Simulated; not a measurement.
Species: Po+. Configuration: [Hg] 6p3. Calculated with a radial shooting solver on a logarithmic mesh with Libxc functionals: scalar-relativistic Kohn-Sham, PBE, spin-polarised, spherical densities, point nucleus; open shells are filled with parallel spins first (spin-orbit coupling, left out, can overturn this in heavy ions).

Unscreened Slater integrals over Kohn-Sham orbitals (cm^-1). They are taken over the spin-up orbitals.

| integral | value |
|---|---|
| F0(6p,6p) | 76033 |
| F2(6p,6p) | 41390 |
| F0(6p,6s) | 84362 |
| G1(6p,6s) | 51813 |
| F0(6p,5d) | 93818 |
| F2(6p,5d) | 29090 |
| G1(6p,5d) | 10633 |
| G3(6p,5d) | 9166.1 |
| F0(6p,5p) | 96176 |
| F2(6p,5p) | 22387 |
| G0(6p,5p) | 3701.5 |
| G2(6p,5p) | 5013.7 |
| F0(6s,6s) | 97595 |
| F0(6s,5d) | 115720 |
| G2(6s,5d) | 23066 |
| F0(6s,5p) | 120170 |
| G1(6s,5p) | 9232.8 |
| F0(5d,5d) | 168220 |
| F2(5d,5d) | 88217 |
| F4(5d,5d) | 59140 |
| F0(5d,5p) | 186700 |
| F2(5d,5p) | 95113 |
| G1(5d,5p) | 116560 |
| G3(5d,5p) | 72771 |
| F0(5p,5p) | 214120 |
| F2(5p,5p) | 115600 |

Derived for the open shells (J is the average intra-shell exchange parameter used in DFT+U). 6p: J = F2/5 = 8278 cm^-1.

Timing: the calculation behind this took 0.32 s of wall time on one thread (processor not recorded).
